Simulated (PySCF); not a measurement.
Isomers of C6H4F3N3, mass 175.036 u with the commonest isotopes. The calculation used PBE0/pcSseg-1 in PySCF (dipole) on a GFN2-xTB geometry, gas phase. One conformer each, none proved a minimum here; rigid rotors.

Question: Order these by rotational constant A, smallest first.
A. `[CH2:1]=[CH:2][c:3]1[cH:4][n:5][n:6][n:7][c:8]1[C:9]([F:10])([F:11])[F:12]` with C1–C2–C3–C4 -30°
B. `[CH:1]#[C:2][CH2:3][n:4]1[cH:5][c:6]([C:7]([F:8])([F:9])[F:10])[n:11][n:12]1` with C2–C3–N4–C5 -49°
C. `[CH:1]#[C:2][CH2:3][n:4]1[n:5][cH:6][c:7]([C:8]([F:9])([F:10])[F:11])[n:12]1` with C2–C3–N4–N5 -88°

Answer: A (1265 MHz), B (2059 MHz), C (2164 MHz).

Question: Order these by rotational constant B, smallest first.
A. `[CH:1]#[C:2][CH2:3][n:4]1[cH:5][c:6]([C:7]([F:8])([F:9])[F:10])[n:11][n:12]1` with C2–C3–N4–C5 -49°
B. `[CH2:1]=[CH:2][c:3]1[cH:4][n:5][n:6][n:7][c:8]1[C:9]([F:10])([F:11])[F:12]` with C1–C2–C3–C4 -30°
C. `[CH:1]#[C:2][CH2:3][n:4]1[n:5][cH:6][c:7]([C:8]([F:9])([F:10])[F:11])[n:12]1` with C2–C3–N4–N5 -88°

Answer: C (500.6 MHz), A (511.3 MHz), B (935.2 MHz).

Question: Order these by out-of-plane moment Σ m c² = (Ia + Ib − Ic)/2, smallest first.
A. `[CH:1]#[C:2][CH2:3][n:4]1[n:5][cH:6][c:7]([C:8]([F:9])([F:10])[F:11])[n:12]1` with C2–C3–N4–N5 -88°
B. `[CH2:1]=[CH:2][c:3]1[cH:4][n:5][n:6][n:7][c:8]1[C:9]([F:10])([F:11])[F:12]` with C1–C2–C3–C4 -30°
C. `[CH:1]#[C:2][CH2:3][n:4]1[cH:5][c:6]([C:7]([F:8])([F:9])[F:10])[n:11][n:12]1` with C2–C3–N4–C5 -49°

Answer: B (46.79 u·Å²), C (60.42 u·Å²), A (86.05 u·Å²).

| SMILES | point group | Ia (u·Å²) | Ib (u·Å²) | Ic (u·Å²) | κ | μa (D) | μb (D) | μc (D) |
| --- | --- | --- | --- | --- | --- | --- | --- | --- |
| C#CCn1ncc(C(F)(F)F)n1 | C1 | 233.54 | 1009.61 | 1071.05 | -0.97 | 2.83 | 0.90 | 0.20 |
| C#CCn1cc(C(F)(F)F)nn1 | C1 | 245.42 | 988.41 | 1112.99 | -0.93 | 4.97 | 2.45 | 1.76 |
| C=Cc1cnnnc1C(F)(F)F | C1 | 399.64 | 540.41 | 846.47 | 0.01 | 1.35 | 5.26 | 0.19 |

Cost: 3 timed runs behind this (PBE0/pcSseg-1 NMR shielding; inputs of 16 atoms) took 42 s to 2.6 min of wall time each, on one thread of Arm Neoverse V1 (where recorded). Some hosts were shared, so the times are rough.
